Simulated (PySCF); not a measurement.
C5H9GeN.
Numbering: `[H]/[N:1]=[CH:2]\[C@@H:3]1[CH:4]=[CH:5][CH2:6][GeH2:7]1`

Cartesian coordinates in Å at the GFN2-xTB level; atoms count from 1:
```
atom  x, y, z in Å
N1     1.9172   -1.1528   -1.0753
C2     1.9179   -0.1404   -0.3335
C3     0.8850    0.2859    0.6580
C4    -0.0334   -0.8330    1.0492
C5    -1.2353   -0.9316    0.5014
C6    -1.7131    0.1081   -0.4689
Ge7   -0.3656    1.5531   -0.2779
H8     1.1145   -1.7696   -0.9405
H9     2.7593    0.5408   -0.4472
H10    1.3795    0.7269    1.5259
H11    0.3397   -1.5705    1.7464
H12   -1.9016   -1.7509    0.7344
H13   -2.7381    0.4061   -0.2456
H14   -1.7127   -0.2957   -1.4839
H15    0.1707    2.1313   -1.5591
H16   -0.7916    2.7014    0.6054
```

NICS = −σ at a ghost point: NICS(0) at the centroid of the ring atoms, NICS(1) 1 Å to either side along the normal of their mean plane, zz for the tensor component along that normal. Level: GIAO PBE0/pcSseg-1 (PySCF, non-relativistic, gas phase) on the GFN2-xTB geometry, one conformer. Spin–orbit coupling is left out although an atom past zinc is present.

Ring bond lengths (Å), with Mayer bond orders in brackets: C3–C4 1.499 (0.97), C4–C5 1.324 (1.90), C5–C6 1.500 (1.01), C6–Ge7 1.985 (0.94), Ge7–C3 2.011 (0.86).

Question: Give the NICS values of each ring in ppm.

Answer: 
```csv
ring,type,NICS(0),"NICS(1), two faces","NICS(1)zz, two faces",rms pucker (Å),"centre to ring atoms, mean (Å)"
C3–C4–C5–C6–Ge7,"5-membered ring with Ge; formal bonds 1 double, 4 single",-3.6,-4.1 / -3.1,-2.8 / -1.2,0.10,1.40
```

Question: What can be read from them?

Answer: 
- C3–C4–C5–C6–Ge7: mean NICS(1)zz -2.0 ppm, near zero. C3, C6, Ge7 have four or more neighbours, so the value isn't read as a sign of a π ring current.

Question: At the second NICS(1) probe listed for ring C3–C4–C5–C6–Ge7, 1 Å off the ring, what do the in-plane components average?

Answer: The isotropic value is a third of the trace: (3 × -3.1 − (-1.2))/2 = -4.1 ppm.

Question: List the ring angles and the Hirshfeld charges of the ring atoms.

Answer: 
- C3–C4–C5–C6–Ge7: C3 102.2° (-0.108 e), C4 120.2° (-0.055 e), C5 120.3° (-0.043 e), C6 103.1° (-0.150 e), Ge7 90.5° (+0.352 e); sum 536.3° against 540° for a flat convex ring.

Hardware: an Arm Neoverse N1 with one thread (shared host). Cost: 50 s, 0.78 GiB resident at most. This is the whole shielding run at PBE0/pcSseg-1, SCF included.
